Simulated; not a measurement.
The seaborgium ion Sg2+, 104 electrons, occupied as [Rn] 5f14 6d2 7p2 (not the ground configuration).

All-electron calculation, Dirac Kohn-Sham, BLYP, spin-unpolarised, spherical densities, point nucleus; open shells are shared between the two j in proportion to 2j + 1. Program: a radial shooting solver on a logarithmic mesh with Libxc functionals.

Energy parts (Ry):
| part | energy |
|---|---|
| total | -81656.7625 |
| kinetic | 111712.9422 |
| electron-nucleus | -221554.1037 |
| Hartree | 29446.8681 |
| exchange-correlation | -1262.4691 |

Orbitals (lengths in bohr, moments of r in powers of bohr; <r^-3> diverges for s and p1/2; r(max) is where P^2 peaks; r(90%) holds 90 % of the orbital's charge):
\begin{tabular}{lrrrrr}
orbital & occ. & eigenvalue (Ry) & <r^-3> & r(90%) & r(max) \\ \hline
1s1/2 & 2 & -12199.04 & - & 0.0204 & 0.006024 \\
2s1/2 & 2 & -2415.321 & - & 0.0715 & 0.03827 \\
2p1/2 & 2 & -2336.446 & - & 0.0610 & 0.02593 \\
2p3/2 & 4 & -1748.589 & 59890 & 0.0775 & 0.03693 \\
3s1/2 & 2 & -637.3866 & - & 0.174 & 0.1094 \\
3p1/2 & 2 & -602.1568 & - & 0.167 & 0.1004 \\
3p3/2 & 4 & -461.7537 & 15840 & 0.197 & 0.1218 \\
3d3/2 & 4 & -410.4424 & 2859 & 0.175 & 0.09254 \\
3d5/2 & 6 & -384.9535 & 1995 & 0.183 & 0.09793 \\
4s1/2 & 2 & -177.0013 & - & 0.362 & 0.2425 \\
4p1/2 & 2 & -160.6253 & - & 0.361 & 0.2376 \\
4p3/2 & 4 & -121.5274 & 4515 & 0.418 & 0.2774 \\
4d3/2 & 4 & -97.00710 & 788.2 & 0.417 & 0.2636 \\
4d5/2 & 6 & -90.37256 & 531.7 & 0.432 & 0.2742 \\
4f5/2 & 6 & -58.08587 & 141.7 & 0.418 & 0.2262 \\
4f7/2 & 8 & -56.18219 & 129.7 & 0.426 & 0.2307 \\
5s1/2 & 2 & -44.21186 & - & 0.712 & 0.4876 \\
5p1/2 & 2 & -37.25626 & - & 0.735 & 0.4955 \\
5p3/2 & 4 & -26.58693 & 1223 & 0.854 & 0.5727 \\
5d3/2 & 4 & -16.74274 & 187.8 & 0.936 & 0.5985 \\
5d5/2 & 6 & -15.19989 & 123.8 & 0.976 & 0.6215 \\
6s1/2 & 2 & -8.36535 & - & 1.53 & 0.9979 \\
6p1/2 & 2 & -6.12408 & - & 1.68 & 1.066 \\
6p3/2 & 4 & -4.23706 & 201.6 & 2.04 & 1.272 \\
5f5/2 & 6 & -4.00373 & 21.21 & 1.31 & 0.6978 \\
5f7/2 & 8 & -3.73089 & 18.91 & 1.35 & 0.7124 \\
6d3/2 & 0.8 & -1.84737 & 17.78 & 2.86 & 1.601 \\
6d5/2 & 1.2 & -1.70592 & 11.18 & 3.02 & 1.689 \\
7p1/2 & 0.666667 & -1.32128 & - & 4.30 & 2.688 \\
7p3/2 & 1.33333 & -1.06387 & 29.05 & 5.06 & 3.220 \\
\end{tabular}

The highest occupied level is 7p3/2 at -14.475 eV. Summed over all electrons, <r^2> = 72.54 bohr^2, which gives a Langevin (diamagnetic) susceptibility term of -57.5 x 10^-6 cm^3/mol.

The run behind this took 0.24 s of wall time on one thread (processor not recorded).
